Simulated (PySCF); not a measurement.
## Telling isomers of C₉H₉FO₂ apart by NMR

PySCF 2.14.0 with density-fitted response routines calculation with coordinates at the PBE0-D3(BJ)/def2-SVP level, J: B3LYP/pcJ-1 (spin–dipole term left out of most H,H and C,H couplings) and NMR shieldings at PBE0/pcSseg-1/GIAO; non-relativistic Hamiltonian, one computed conformer, equivalent nuclei averaged, isolated molecule.

Scale: TMS for ¹H and ¹³C (reference shieldings calculated alike). Multiplet labels drop J under 1 Hz and among equivalent protons, and merge close values. Unscaled 3J(H,H) run several per cent high. One-bond C–F couplings are unscaled and too large by tens of Hz. Shifts are as computed. Against solution values, carbons near 30 ppm lie about +2 ppm off and those near 130 ppm about +5 ppm (rms about the fit 1.9 ppm; single classes can miss by 10 ppm). Of 1328 compounds with measured shifts, 309 miss one by over three times the rms of a fit or turn the order of signals round; such compounds aren't used in these exercises. Signals without a measured value on file couldn't be tested in this way; 1H shifts scatter by 0.2 ppm about their fit, and single ones miss by 0.5 ppm.

(1) Tabulate the signals of `CCOC(=O)c1cccc(F)c1`, `CCOC(=O)c1ccccc1F`, `CCOC(=O)c1ccc(F)cc1` and their relative energies.

(2) What is the quickest way to tell CCOC(=O)c1cccc(F)c1 from CCOC(=O)c1ccc(F)cc1?

(3) What is the quickest way to tell CCOC(=O)c1ccccc1F from CCOC(=O)c1ccc(F)cc1?

Results:

(1) 
```json
{"SMILES": "CCOC(=O)c1cccc(F)c1", "carbon types": "3×C 4×CH 1×CH2 1×CH3", "δC": "169.9, 168.4, 136.3, 135.0, 131.8, 125.4, 121.8, 61.8, 15.3", "δH": "8.22 (dd, 1H), 7.88 (ddd, 1H), 7.56 (td, 1H), 7.31 (ddd, 1H), 4.13 (q, 2H), 1.48 (t, 3H)", "E rel. (kcal/mol)": "0.7"}
{"SMILES": "CCOC(=O)c1ccccc1F", "carbon types": "3×C 4×CH 1×CH2 1×CH3", "δC": "170.6, 168.9, 141.1, 140.5, 127.9, 122.0, 121.5, 61.2, 15.7", "δH": "8.52 (ddd, 1H), 7.58 (m, 1H), 7.31 (dd, 1H), 7.18 (dd, 1H), 4.39 (q, 2H), 1.37 (t, 3H)", "E rel. (kcal/mol)": "4.0"}
{"SMILES": "CCOC(=O)c1ccc(F)cc1", "carbon types": "3×C 4×CH 1×CH2 1×CH3", "δC": "173.6, 168.3, 138.8, 129.3, 120.0, 61.7, 15.3", "δH": "8.36 (dd, 2H), 7.18 (dd, 2H), 4.12 (q, 2H), 1.46 (t, 3H)", "E rel. (kcal/mol)": "0.0"}
```

Energies are electronic energies at PBE0/pcSseg-1 on these geometries, without zero-point or thermal terms, each for the one conformer computed, which needn't be the lowest.

(2) Count the carbon signals: 9 against 7. The first has a substituted aromatic carbon (C) at 136.3 ppm, the second a substituted aromatic carbon (C) at 129.3 ppm. Their most deshielded carbons lie at 169.9 and 173.6 ppm.

(3) Count the carbon signals: 9 against 7. The first has an aromatic CH at 127.9 ppm, the second a substituted aromatic carbon (C) at 129.3 ppm. Their most deshielded carbons lie at 170.6 and 173.6 ppm.

Wall time of the runs with 21 atoms in the input: PBE0/pcSseg-1 NMR shielding (3 runs), 32 to 69 s each; B3LYP/pcJ-1 indirect spin-spin coupling (3 runs), 87 s to 3.4 min each. They ran on 2 threads of various AMD EPYC and Intel Xeon processors. This isn't a like-for-like benchmark. The hosts were shared with other jobs.
